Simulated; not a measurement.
C3H5Br, SMILES `C/C=C/Br`. Charge 0, multiplicity 1. The geometry is a stationary point of PBE0-D4/def2-TZVP.

```xyz
9

C    -0.852   -0.755    0.423
C    -0.040    0.467    0.163
C     1.019    0.480   -0.628
Br    2.045    2.024   -0.956
H    -1.892   -0.601    0.121
H    -0.863   -0.992    1.491
H    -0.463   -1.620   -0.116
H    -0.345    1.387    0.654
H     1.391   -0.390   -1.154
```

Problem. What is the dipole moment at r2SCAN/def2-TZVPP? (An estimate is asked.)

Solution. The calculation gave: 2.07 D, with components (-1.34, -1.46, 0.59) D in this frame, pointing from negative to positive charge.

Problem. And with PBE, B3LYP, ωB97M-V? (Best estimate.)

Solution. The calculation gave: PBE 1.93 D, B3LYP 1.99 D, ωB97M-V 2.02 D.

Problem. Give the Mulliken charges with r2SCAN, B3LYP, ωB97M-V in def2-TZVPP. (Best estimate.)

Solution. The calculation gave: 
| atom | r2SCAN | B3LYP | ωB97M-V |
| --- | --- | --- | --- |
| C1 | -0.08 | -0.20 | -0.26 |
| C2 | -0.10 | -0.12 | -0.11 |
| C3 | -0.06 | -0.09 | -0.12 |
| Br4 | -0.08 | -0.07 | -0.05 |
| H5 | 0.06 | 0.09 | 0.11 |
| H6 | 0.06 | 0.09 | 0.11 |
| H7 | 0.04 | 0.07 | 0.09 |
| H8 | 0.08 | 0.11 | 0.11 |
| H9 | 0.09 | 0.11 | 0.11 |

B3LYP here is the variant with VWN-RPA as its local correlation; programs differ in this.

Program: an electronic-structure code.

Wall times of runs on this molecule (9 atoms): PBE0-D4/def2-TZVPP single point, 2.1 s; B97M-V/def2-TZVPP single point, 7.5 s; wB97M-V/def2-TZVPP single point, 8.5 s; PBE0-D4/def2-TZVP relaxation, 14 s; PBE0-D4/def2-TZVP vibrational analysis, 90 s. They ran on 4 threads of Arm Neoverse V1. The hosts were shared with other jobs. The program was a development build.
